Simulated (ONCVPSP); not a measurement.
**Logarithmic derivatives: U, ONCV**

* Element: U (Z = 92)
* Generator: ONCVPSP 4.0.1
* Type: optimised norm-conserving Vanderbilt (ONCV)
* Functional: PW91
* Relativity: scalar-relativistic
* Frozen core: [Xe] 4f14
* Valence charge: 24
* Reference configuration: 5d10 5f3 6s2 6p6 6d1 7s1 (charge +1)
* Partial waves: 6s+7s: rc 2.35 bohr, ncon 4, nbas 7, qcut 4.7 1/bohr, 2 projectors; 6p: rc 2.45 bohr, ncon 4, nbas 8, qcut 6.4 1/bohr, 1 projector; 5d+6d: rc 1.40 bohr, ncon 5, nbas 9, qcut 12.1 1/bohr, 2 projectors; 5f: rc 2.00 bohr, ncon 4, nbas 8, qcut 8.3 1/bohr, 2 projectors, debl 3.5 Ha
* Local potential: polynomial inside 1.30 bohr (lpopt 5, dvloc0 0 Ha)
* Core correction: none

The phase is arctan(r·R′/R) of the radial function R(r), unwrapped; energies in Ha, scanned from -5 to 5 Ha. A pole is an energy at which the radial function vanishes at the test radius. The pseudo phase is shifted by a multiple of π to meet the all-electron one at the reference energy, and phase errors are pseudo minus all-electron; the curves can meet again beyond the range given. Levels narrower than the energy grid can be missing from the lists of poles. Where the grid stepped over a known ghost or core level, its pole and its step of π were put in at the level’s energy.

Q: For each channel, where are the poles, and over which energies does the pseudopotential scatter like the atom?

A:

```
channel  radius (bohr)  reference energy (Ha)  poles, all-electron       poles, pseudo  unbroken range about the reference energy with phases within 0.05 rad  phase error 1 Ha above the reference energy (rad)
      s           2.39                  -0.34          -1.77, 3.13  -4.46, -1.77, 3.04                                                            -4.5 to 4.4                                             -0.002
      p           2.49                  -1.08          -0.66, 3.94  -2.14, -0.66, 3.60                                                            -2.1 to 1.0                                             +0.003
      d           1.42                  -0.29                -3.19               -3.19                                                        the whole range                                             +0.000
      f           2.03                  -0.35                 0.06                0.06                                                        the whole range                                             +0.000
```

Note: ghosts flagged at negative energy: s at -121.4 eV, p at -58.7 eV; no localised positive-energy state flagged. A true bound ghost makes a file unfit for plane-wave use.

Phases in the d channel:

```tsv
E (Ha)	all-electron	pseudo
-4.96	0.568	0.568
-4.48	-0.481	-0.480
-4.00	-1.231	-1.231
-3.52	-1.483	-1.483
-3.04	-1.603	-1.603
-2.56	-1.679	-1.679
-2.08	-1.739	-1.739
-1.60	-1.794	-1.794
-1.12	-1.851	-1.851
-0.64	-1.916	-1.916
-0.16	-1.998	-1.998
0.32	-2.111	-2.111
0.80	-2.279	-2.279
1.28	-2.550	-2.549
1.76	-2.973	-2.972
2.24	-3.478	-3.477
2.72	-3.875	-3.874
3.20	-4.122	-4.122
3.68	-4.276	-4.275
4.16	-4.377	-4.376
4.64	-4.448	-4.447
```

The phases are scanned on a grid, which can step over a narrow ghost, so a range of agreement may be shorter than given.

Time and hardware: the ONCVPSP run behind this took 4.8 s of wall time on one thread (processor not recorded).
